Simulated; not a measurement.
Two isomers of C2H5AlO: A = `[CH2]1O[CH2][AlH]1`, B = `[CH3][AlH][CH]=O`.

Computed with an electronic-structure code on PBE0-D4/def2-TZVP structures; ΔE is electronic, products minus reactants. CBS: MP2 limit from def2 TZ/QZ plus the TZ coupled-cluster correction, frozen cores. DFT in def2-TZVPP. B3LYP here is the variant with VWN-RPA as its local correlation; programs differ in this. Each species was taken in one conformer, which may not be the lowest. Close contacts that the SMILES don't draw, and that count in the energies: Al···O 2.40 Å in `[CH2]1O[CH2][AlH]1`.

(1) Which isomer does CCSD(T)/CBS put lower? Give the gap. (Estimate.)

(2) Give E(B) − E(A) in kJ/mol with B3LYP, ωB97M-V, B3LYP-D4, CCSD/def2-TZVPP, PBE-D4, B2PLYP, HF/def2-TZVPP. (Best estimate.)

(3) Does the order hold for the free energy at 298.15 K (harmonic terms from PBE0-D4)? (Estimate.)

Largest T1 diagnostic: 0.014.

Answers

(1) The program gave: B, by 93.7 kJ/mol.

(2) The calculation gave: B3LYP -99.8, ωB97M-V -89.6, B3LYP-D4 -97.3, CCSD/def2-TZVPP -98.5, PBE-D4 -82.5, B2PLYP -99.2, HF/def2-TZVPP -119.4. None reverses the order clearly.

(3) Computed: Yes: G(B) − G(A) = -115.5 kJ/mol, for one conformer each. Modes under 60 cm⁻¹, often nearly free rotors, make the harmonic entropy too high.

Leaving LDA and LC-ωPBE aside and taking each functional with its dispersion term where it has one, the values, not all of them listed here, spread over 23.2 kJ/mol, from BLYP-D4 to HSE06-D4. LDA lies +34.7 kJ/mol from PBE without D4. From PBE to PBE0 (25 % exact exchange), in def2-TZVPP and without D4, E(B) − E(A) moves by +3.7 kJ/mol.

Wall-clock times of runs on species here (9 atoms): BLYP-D4/def2-TZVPP single point (2 runs), 2.2 to 2.4 s each; PBE0-D4/def2-TZVPP single point (2 runs), 2.9 to 3 s each; wB97M-V/def2-TZVPP single point (2 runs), 12 s each; PBE0-D4/def2-TZVP vibrational analysis (2 runs), 2.1 to 2.2 min each. They ran on 2 threads of Arm Neoverse V1. The hosts were shared, so the times are rough. The program was a development build.
